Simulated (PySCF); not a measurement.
Intended: Cl$_{2}$Sb (SMILES [Cl][Sb+][Cl]), charge +1, singlet, geometry from GFN2-xTB (all electrons, no relativity), PySCF with B3LYP/3-21G.

The PySCF input:
```python
from pyscf import gto, scf, dft

mol = gto.Mole()
mol.atom = '''
    Sb    0.377501   -0.020336    0.458054
    Cl    0.770668    0.353973   -1.774531
    Cl   -1.903172   -0.292964    0.400369
'''
mol.basis = '3-21g'
mol.charge = 1
mol.spin = 0
mol.verbose = 4
mol.build()

mf = dft.RKS(mol)
mf.xc = 'b3lyp'
mf.max_cycles = 200
mf.conv_tol = 1e-2
mf.kernel()
```

Output, abridged:

```
PySCF version 2.14.0

[INPUT] verbose = 4
[INPUT] num. atoms = 3
[INPUT] num. electrons = 84
[INPUT] charge = 1
[INPUT] spin (= nelec alpha-beta = 2S) = 0
[INPUT] symmetry False subgroup None
[INPUT] Mole.unit = angstrom
[INPUT] Symbol           X                Y                Z      unit          X                Y                Z       unit  Magmom
[INPUT]  1 Sb     0.377501000000  -0.020336000000   0.458054000000 AA    0.713373501749  -0.038429470469   0.865596610262 Bohr   0.0
[INPUT]  2 Cl     0.770668000000   0.353973000000  -1.774531000000 AA    1.456351452966   0.668912025491  -3.353377589551 Bohr   0.0
[INPUT]  3 Cl    -1.903172000000  -0.292964000000   0.400369000000 AA   -3.596473847941  -0.553621724357   0.756587758766 Bohr   0.0

nuclear repulsion = 442.973702318244
number of shells = 27
number of NR pGTOs = 135
number of NR cGTOs = 57
basis = 3-21g
ecp = {}

******** <class 'pyscf.dft.rks.RKS'> ********
method = RKS
initial guess = minao
damping factor = 0
level_shift factor = 0
DIIS = <class 'pyscf.scf.diis.CDIIS'>
diis_start_cycle = 1
diis_space = 8
diis_damp = 0
SCF conv_tol = 0.01
SCF conv_tol_grad = None
SCF max_cycles = 50
direct_scf = True
direct_scf_tol = 1e-13
XC library pyscf.dft.libxc version 7.1.2
    S. Lehtola, C. Steigemann, M. J. T. Oliveira, and M. A. L. Marques,  SoftwareX 7, 1–5 (2018)
XC functionals = b3lyp
    P. J. Stephens, F. J. Devlin, C. F. Chabalowski, and M. J. Frisch,  J. Phys. Chem. 98, 11623 (1994)
radial grids:
    Treutler-Ahlrichs [JCP 102, 346 (1995); DOI:10.1063/1.469408] (M4) radial grids

becke partition: Becke, JCP 88, 2547 (1988); DOI:10.1063/1.454033
pruning grids: <function nwchem_prune>
grids dens level: 3
symmetrized grids: False
atomic radii adjust function: <function treutler_atomic_radii_adjust>
small_rho_cutoff = 0
<class 'pyscf.dft.rks.RKS'> does not have attributes  max_cycles
Set gradient conv threshold to 0.1
Initial guess from minao.
tot grids = 59720
init E= -7189.72207846893
  HOMO = -0.347948571444826  LUMO = -0.19030604012534  gap/eV = 4.28967
cycle= 1 E= -7203.91014868154  delta_E= -14.2  |g|= 0.412  |ddm|= 2.29
  HOMO = -0.491471523244738  LUMO = -0.437712755037121  gap/eV = 1.46285
cycle= 2 E= -7203.49728516394  delta_E= 0.413  |g|= 1.12  |ddm|=  2.5
  HOMO = -0.550622238289875  LUMO = -0.41855014060347  gap/eV = 3.59386
cycle= 3 E= -7204.00715619168  delta_E= -0.51  |g|= 0.0464  |ddm|= 1.65
  HOMO = -0.542553384499056  LUMO = -0.402882163737798  gap/eV = 3.80065
cycle= 4 E= -7204.0081859721  delta_E= -0.00103  |g|= 0.0103  |ddm|= 0.105
  HOMO = -0.54528594627682  LUMO = -0.403685801288318  gap/eV = 3.85314
Extra cycle  E= -7204.00811468615  delta_E= 7.13e-05  |g|= 0.017  |ddm|= 0.0376
converged SCF energy = -7204.00811468615
```

Question: What went wrong, and how is it mended?

Answer: mf.max_cycles is no attribute (max_cycle is), and conv_tol is loose. The run ends without an error, but with the wrong result: -7204.00811 Eh against -7204.00822 Eh for the correct input (0.066 kcal/mol). Mend: drop both lines.
```diff
 mf.xc = 'b3lyp'
-mf.max_cycles = 200
-mf.conv_tol = 1e-2
 mf.kernel()
```
